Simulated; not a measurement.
Bi4+, 79 electrons, occupied as [Kr] 4d10 4f14 5s2 5p5 5d10 6s1 6p1 (not the ground configuration).

All-electron calculation, Dirac Kohn-Sham, PW91, spin-unpolarised, spherical densities, finite nucleus; open shells fill j = l - 1/2 first; Fermi nuclear charge, rms radius 5.5211 fm. Program: a radial shooting solver on a logarithmic mesh with Libxc functionals.

Energy parts (eV):
part                       energy
total                  -586950.23
kinetic                 685588.61
electron-nucleus      -1483510.72
Hartree                 221822.22
exchange-correlation    -10850.34

Orbitals (lengths in bohr, moments of r in powers of bohr; <r^-3> diverges for s and p1/2; r(max) is where P^2 peaks):
\begin{tabular}{lrrrrrrr}
orbital & occ. & eigenvalue (eV) & <r^-3> & <r> & <r^4> & r(max) & small-component weight \\ \hline
1s1/2 & 2 & -90509.94 & - & 0.01580 & 3.333e-07 & 0.009661 & 1.00e-01 \\
2s1/2 & 2 & -16290.59 & - & 0.06579 & 0.00004749 & 0.05642 & 2.32e-02 \\
2p1/2 & 2 & -15662.28 & - & 0.05388 & 0.00002788 & 0.04118 & 2.34e-02 \\
2p3/2 & 4 & -13342.18 & 24420 & 0.06292 & 0.00004563 & 0.04901 & 2.05e-02 \\
3s1/2 & 2 & -3970.062 & - & 0.1710 & 0.001711 & 0.1588 & 7.84e-03 \\
3p1/2 & 2 & -3684.206 & - & 0.1615 & 0.001477 & 0.1478 & 7.79e-03 \\
3p3/2 & 4 & -3164.751 & 5796 & 0.1780 & 0.002121 & 0.1636 & 6.95e-03 \\
3d3/2 & 4 & -2693.172 & 1019 & 0.1545 & 0.001385 & 0.1269 & 6.84e-03 \\
3d5/2 & 6 & -2583.025 & 827.1 & 0.1595 & 0.001542 & 0.1312 & 6.61e-03 \\
4s1/2 & 2 & -949.7082 & - & 0.3769 & 0.03715 & 0.3564 & 2.71e-03 \\
4p1/2 & 2 & -825.0448 & - & 0.3777 & 0.03899 & 0.3536 & 2.62e-03 \\
4p3/2 & 4 & -696.9702 & 1436 & 0.4123 & 0.05498 & 0.3855 & 2.30e-03 \\
4d3/2 & 4 & -493.4233 & 230.0 & 0.4159 & 0.06268 & 0.3762 & 2.09e-03 \\
4d5/2 & 6 & -469.5061 & 182.3 & 0.4269 & 0.06936 & 0.3858 & 2.01e-03 \\
5s1/2 & 2 & -205.8770 & - & 0.8275 & 0.8385 & 0.7701 & 7.55e-04 \\
4f5/2 & 6 & -205.3202 & 40.74 & 0.4372 & 0.09992 & 0.3397 & 1.65e-03 \\
4f7/2 & 8 & -199.8148 & 38.56 & 0.4433 & 0.1055 & 0.3442 & 1.62e-03 \\
5p1/2 & 2 & -162.2790 & - & 0.8783 & 1.101 & 0.8045 & 6.70e-04 \\
5p3/2 & 3 & -137.0479 & 280.1 & 0.9636 & 1.598 & 0.8791 & 5.69e-04 \\
5d3/2 & 4 & -75.0864 & 32.35 & 1.158 & 3.722 & 1.002 & 3.94e-04 \\
5d5/2 & 6 & -71.7920 & 25.21 & 1.193 & 4.191 & 1.030 & 3.73e-04 \\
6s1/2 & 1 & -53.7407 & - & 1.907 & 23.27 & 1.748 & 1.63e-04 \\
6p1/2 & 1 & -42.4847 & - & 2.149 & 38.22 & 1.948 & 1.29e-04 \\
6p3/2 & 0 & -38.5110 & 44.66 & 2.340 & 53.15 & 2.131 & 1.11e-04 \\
\end{tabular}

The highest occupied level is 6p1/2 at -42.485 eV. Summed over all electrons, <r^2> = 38.84 bohr^2, which gives a Langevin (diamagnetic) susceptibility term of -30.8 x 10^-6 cm^3/mol.

Cost: the calculation behind this took 0.17 s on one thread of Arm Neoverse V2. The host was shared with other jobs.
